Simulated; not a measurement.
Reactions of C2H3FOZn, SMILES `[F][Zn][CH]1CO1`.

Gas-phase electronic energies from the program, PBE0-D4/def2-TZVP geometries. CBS: MP2 limit from def2 TZ/QZ plus the TZ coupled-cluster correction, frozen cores. This one scheme is used for every species. Functionals use def2-TZVPP. B3LYP here is the variant with VWN-RPA as its local correlation; programs differ in this. Scalar relativity is left out up to krypton. One conformer a species, not always the lowest.

```csv
reaction,PBE-D4 (eV),B3LYP-D4 (eV),ωB97X-V (eV),CCSD(T)/CBS(def2) (eV)
`[F][Zn][CH]1CO1` + `N=CCl` → `[F][Zn][Cl]` + `N=CC1CO1`,-1.57,-1.75,-1.84,-1.93
`[F][Zn][CH]1CO1` + `NCCS` → `[F][Zn][CH2]S` + `NCC1CO1`,-0.13,-0.15,-0.16,-0.17
`[F][Zn][CH]1CO1` + H–F → `FC1CO1` + `[F][ZnH]`,0.18,0.13,0.08,0.31
`[F][Zn][CH]1CO1` + `O[SiH](F)C[SiH3]` → `[F][Zn][CH2][SiH3]` + `O[Si@@H](F)[C@@H]1CO1`,-0.11,-0.13,-0.14,-0.16
```

Largest T1 diagnostic: 0.018, for `[F][ZnH]`.

Wall times of runs on species here: PBE0-D4/def2-TZVP vibrational analysis (9 runs), 1.2 s to 2.5 min each. They ran on 2 to 4 threads of various AMD EPYC and Arm Neoverse processors (where recorded). Some shared hosts; development build.
